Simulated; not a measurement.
A search over several starts for the lowest SCF solution of Cu2(guanMe)2 (C10H24Cu2N6) at the given spin, in a small basis.

```yaml
crystal:
  periodic: [false, false, false]
  atoms:
    - {symbol: Cu, position_ang: [-0.918892, -0.712306, 0.271617]}
    - {symbol: N, position_ang: [-0.583091, -0.335410, 2.078351]}
    - {symbol: C, position_ang: [-0.791805, -1.349736, 3.095916]}
    - {symbol: C, position_ang: [0.100774, 0.778086, 2.381475]}
    - {symbol: N, position_ang: [0.153760, 1.212438, 3.704892]}
    - {symbol: C, position_ang: [1.384976, 1.667626, 4.305786]}
    - {symbol: C, position_ang: [-1.020729, 1.228384, 4.544753]}
    - {symbol: N, position_ang: [0.733034, 1.479365, 1.428774]}
    - {symbol: C, position_ang: [0.990429, 2.894170, 1.628701]}
    - {symbol: Cu, position_ang: [0.923530, 0.707173, -0.270144]}
    - {symbol: N, position_ang: [0.999622, -0.150762, -1.936662]}
    - {symbol: C, position_ang: [2.274931, -0.382471, -2.590773]}
    - {symbol: C, position_ang: [-0.098529, -0.780268, -2.380875]}
    - {symbol: N, position_ang: [-0.154648, -1.211169, -3.705276]}
    - {symbol: C, position_ang: [0.287590, -0.372533, -4.794421]}
    - {symbol: C, position_ang: [-0.657180, -2.517782, -4.057800]}
    - {symbol: N, position_ang: [-1.142826, -1.000334, -1.568407]}
    - {symbol: C, position_ang: [-2.470232, -1.165527, -2.132790]}
    - {symbol: H, position_ang: [-1.807815, -1.323142, 3.535399]}
    - {symbol: H, position_ang: [-0.069265, -1.264252, 3.927498]}
    - {symbol: H, position_ang: [-0.669219, -2.349021, 2.646786]}
    - {symbol: H, position_ang: [1.378940, 2.750479, 4.538820]}
    - {symbol: H, position_ang: [2.222667, 1.464242, 3.626129]}
    - {symbol: H, position_ang: [1.570834, 1.122587, 5.250855]}
    - {symbol: H, position_ang: [-1.150310, 2.230446, 4.996666]}
    - {symbol: H, position_ang: [-1.909489, 1.011515, 3.937662]}
    - {symbol: H, position_ang: [-0.973244, 0.491354, 5.370612]}
    - {symbol: H, position_ang: [0.812018, 3.435393, 0.684934]}
    - {symbol: H, position_ang: [2.036007, 3.109050, 1.923370]}
    - {symbol: H, position_ang: [0.332152, 3.335446, 2.398660]}
    - {symbol: H, position_ang: [2.567670, 0.436055, -3.276791]}
    - {symbol: H, position_ang: [2.282763, -1.321339, -3.173413]}
    - {symbol: H, position_ang: [3.069009, -0.453968, -1.829312]}
    - {symbol: H, position_ang: [-0.507437, -0.295121, -5.560601]}
    - {symbol: H, position_ang: [1.199129, -0.755762, -5.294187]}
    - {symbol: H, position_ang: [0.497262, 0.637522, -4.418628]}
    - {symbol: H, position_ang: [-0.814154, -3.109201, -3.146409]}
    - {symbol: H, position_ang: [-1.612148, -2.478173, -4.617568]}
    - {symbol: H, position_ang: [0.079358, -3.050575, -4.689025]}
    - {symbol: H, position_ang: [-2.793836, -2.223302, -2.181627]}
    - {symbol: H, position_ang: [-3.204587, -0.640702, -1.499895]}
    - {symbol: H, position_ang: [-2.547029, -0.748457, -3.153051]}
basis:
  gaussian: {orbitals: def2-SVP, fitting: {mean_field: def2-universal-jkfit}, initial_orbitals: start.molden}
hamiltonian: {xc: pbe, dispersion: d4}
output: {orbitals: {seedname: orbitals}}
```

The file start.molden holds the orbitals of an earlier run on this structure, at another level or in another basis.

```sh
$ dft run in.yaml --threads 2 --pin off --events-out ev --progress --plain --max-ram 31744MiB --backend cuda --devices 0, --max-vram 18GiB
```

Output, abridged:

```
Functional definition: PBE
2172 factors; integrals over basis functions are off by at most 2.3e-1 eV
mean field evaluation 1: about -108920.0515 eV, gradient 1.1e1 eV
mean field evaluation 2: about -108920.2771 eV, gradient 1.9e-1 eV
mean field evaluation 4: about -108920.2755 eV, gradient 2.8e-4 eV
mean field evaluation 8: about -108881.9456 eV, gradient 1.3e2 eV
mean field evaluation 16: about -108920.2759 eV, gradient 8.9e-1 eV
mean field -108920.27546036 eV, -4002.7462943538 hartree, gradient 1.4e-5 eV, S^2 0.000000; 1 other end points of the search recorded, 0 dependent functions left out
reference -108920.27554523 eV, -4002.7462974727 hartree; 92, 92 occupied and 314, 314 virtual orbitals, 2172 factors
Total energy: -108921.79679032 eV, -4002.8022021988 hartree
```

Run time 5.5 s (2 threads of AMD EPYC 7R13 on a shared host and a share (18 GiB) of an NVIDIA H100 80GB HBM3).

Single mean-field runs in def2-SVP are fitted with def2-universal-jkfit.
